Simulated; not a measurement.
The fermium ion Fm3+, configuration [Rn] 5f11 (the NIST ground configuration). Method: non-relativistic Kohn-Sham, LDA (Slater exchange, VWN5 correlation), spin-polarised, spherical densities, point nucleus; open shells are filled with parallel spins first (spin-orbit coupling, left out, can overturn this in heavy ions); relativity is left out, which matters for an element this heavy; computed with a radial shooting solver on a logarithmic mesh with Libxc functionals.

Radial electron density D(r) = 4 pi r^2 rho(r):

```
   r/bohr * D(r) (the largest magnitude, 185, reaches the edge; | marks zero)
 0.001457 |   *
 0.001975 |      *
 0.002677 |          *
 0.003628 |                *
 0.004916 |                        *
 0.006663 |                               *
  0.00903 |                                    *
  0.01224 |                                      *
  0.01659 |                                    *
  0.02248 |                                    *
  0.03046 |                                            *
  0.04129 |                                                      *
  0.05596 |                                                     *
  0.07644 |                                                *
   0.1036 |                                                     *
   0.1404 |                                                  *
   0.1903 |                                      *
   0.2579 |                                          *
   0.3495 |                              *
   0.4737 |              *
    0.642 |               *
   0.8701 |         *
    1.179 |    *
    1.598 |  *
    2.166 |*
    2.935 *
    3.978 *
    5.391 *
```

D(r) has 5 maxima, at r = 0.0114, 0.0466, 0.116, 0.266, 0.627 bohr, and minima at 0.0192, 0.0758, 0.198, 0.513 bohr, inside which lie 1.90, 11.38, 31.22, 62.18 electrons.

Cost: the calculation behind this took 0.31 s on one thread (processor not recorded).
